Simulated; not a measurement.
`C[SiH2][AlH][O][SiH3]` + `O[SiH2][AlH2]` → `[AlH2][SiH2]O[SiH3]` + `C[SiH2][AlH][OH]`  (ligand exchange at the Si–O bond)

Isolated molecules relaxed with PBE0-D4/def2-TZVP; ΔE leaves out vibrations. CCSD(T)/CBS is the MP2 limit (def2-TZVPP, def2-QZVPP) plus CCSD(T) − MP2 in def2-TZVPP, frozen cores. Functionals use def2-TZVPP. B3LYP here is the variant with VWN-RPA as its local correlation; programs differ in this. One conformer a species, not always the lowest.

(1) Is it downhill or uphill in electronic energy at CCSD(T)/CBS, and by how much? (An estimate is asked.)

(2) What do these levels give: B3LYP-D4, ωB97M-V, B2PLYP, r2SCAN, PBE0, B3LYP, HF/def2-TZVPP, MP2/def2-TZVPP, SCS-MP2/def2-TZVPP, CCSD/def2-TZVPP, HF/def2-QZVPP, HF/CBS(def2)? (Best estimate.)

Largest T1 diagnostic among the species: 0.012.

## Answers

(1) The calculation gave: Uphill: ΔE = +0.05 eV.

(2) The program gave: B3LYP-D4 0.05, ωB97M-V 0.05, B2PLYP 0.04, r2SCAN 0.05, PBE0 0.05, B3LYP 0.04, HF/def2-TZVPP 0.06, MP2/def2-TZVPP 0.05, SCS-MP2/def2-TZVPP 0.05, CCSD/def2-TZVPP 0.05, HF/def2-QZVPP 0.06, HF/CBS(def2) 0.06 eV.

Wall times of runs on species here (8 to 14 atoms): PBE0-D4/def2-TZVPP single point (4 runs), 2.8 to 4 s each; CCSD(T)/def2-TZVPP single point (4 runs), 46 s to 7.1 min each. They ran on 2 to 4 threads of various Arm Neoverse and Intel Xeon processors. The hosts were shared with other jobs. The program was a development build.
